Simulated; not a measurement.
Which method gave which barrier?

Saddle point of CH₉NOSi, closed shell (CH₆OSi ([CH3][SiH2][OH]) + NH₃ → SiNH₅O ([NH2][SiH2][OH]) + CH₄; bonds formed: Si1–N7, C2–H6; bonds broken: Si1–C2, H6–N7), PBE0-D4/def2-TZVP structure:

Si1  (0.332, 0.725, 0.259)
C2  (-0.608, -1.271, 0.912)
H3  (1.497, 0.225, 1.016)
H4  (-0.973, 1.256, 0.737)
O5  (1.047, 2.157, -0.271)
H6  (-0.195, -0.948, -0.538)
N7  (0.190, -0.196, -1.365)
H8  (-0.544, -0.899, 1.940)
H9  (-1.672, -1.468, 0.726)
H10  (-0.077, -2.233, 0.915)
H11  (0.449, 2.880, -0.463)
H12  (-0.509, 0.138, -2.016)
H13  (1.062, -0.366, -1.851)
(Å)

Basis: def2-TZVPP, with def2-QZVPP for the basis limit; cores frozen in the correlated methods. B3LYP uses VWN-RPA correlation. Extrapolation: Hartree–Fock as exp(−7.88 √X), correlation as X^−2.97. Four methods, as single points on the PBE0-D4 structures, gave these electronic barriers from the start structure: 2.110, 2.215, 2.401, 2.921 eV.

**Question.** The methods were, in alphabetical order, B3LYP-D4, BHLYP-D4, BLYP-D4, HF. Which gave which? (A judgement: the text doesn't fix the answer.)

**Answer.** The calculation gives: BLYP-D4 2.110; B3LYP-D4 2.215; BHLYP-D4 2.401; HF 2.921 eV. For comparison, CCSD(T) at an estimated basis limit (MP2 extrapolated from triple and quadruple zeta, plus CCSD(T) − MP2 in triple zeta) gives 2.226 eV.

T1 diagnostic: at most 0.011.

Labels in which every atom is bracketed show which atoms are joined, not bond orders.

For scale, one of the runs: CCSD(T)/def2-TZVPP, 261 basis functions, launched by `dft run in.yaml --threads 4 --pin off --events-out ev --progress --plain --max-ram 9574MiB`. Hardware: 4 CPU threads of an Intel Xeon, shared host. Wall time 3.1 min; peak host memory 6.2 GiB.
